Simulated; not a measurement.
Q: All-electron atom: Es+ in [Rn] 5f11 7s1. All-electron calculation, scalar-relativistic Kohn-Sham, exchange-only LDA, spin-polarised, spherical densities, point nucleus; open shells are filled with parallel spins first (spin-orbit coupling, left out, can overturn this in heavy ions). Program: a radial shooting solver on a logarithmic mesh with Libxc functionals. Some entries of the table are withheld. Estimate them.

orbital  occ.  eigenvalue (eV)  <1/r> (bohr^-1)  <r> (bohr)
1s up       1        -139277.9            141.8     0.01217
1s down     1        -139277.9            141.8     0.01217
2s up       1        -26805.17            33.43     0.05107
2s down     1        -26805.14            33.43     0.05107
2p up       3        -21600.56            26.55     0.04874
2p down     3        -21600.54            26.55     0.04874
3s up       1        -6925.175            12.20      0.1321
3s down     1        -6924.776            12.21      0.1321
3p up       3        -5506.778            10.30      0.1383
3p down     3        -5506.360            10.31      0.1382
3d up       5        -4423.052            9.472      0.1263
3d down     5        -4422.710            9.472      0.1262
4s up       1        -1839.647            5.346      0.2839
4s down     1        -1839.346            5.346      0.2839
4p up       3        -1378.400            4.590      0.3096
4p down     3        -1378.118            4.590      0.3095
4d up       5        -966.0408            4.142      0.3199
4d down     5        -965.7279            4.142      0.3199
4f up       7        -546.0349            3.804      0.3102
4f down     7        -545.6050            3.805      0.3101
5s up       1        -425.5855            2.471      0.5771
5s down     1        -424.2683            2.474      0.5765
5p up       3        -277.9534            2.097      0.6552
5p down     3        -276.3159            2.100      0.6544
5d up       5        -137.5104            1.758      0.7585
5d down     5        -135.6293            1.760      0.7577
6s up       1         -64.5779            1.043       1.273
6s down     1         -62.8236            1.039       1.278
6p up       3              (1)           0.7930       1.632
6p down     3              (2)           0.7892       1.636
5f up       7         -10.8105            1.173       1.156
7s up       1              (3)           0.3509       3.536
5f down     4          -8.9396            1.166       1.165
7s down     0              (4)           0.3524       3.556

A: 
(1) 6p up eigenvalue (eV): -30.7740
(2) 6p down eigenvalue (eV): -29.3500
(3) 7s up eigenvalue (eV): -9.4335
(4) 7s down eigenvalue (eV): -7.7499

Time and hardware: the calculation behind this needed 0.43 s of wall time on one thread (processor not recorded).
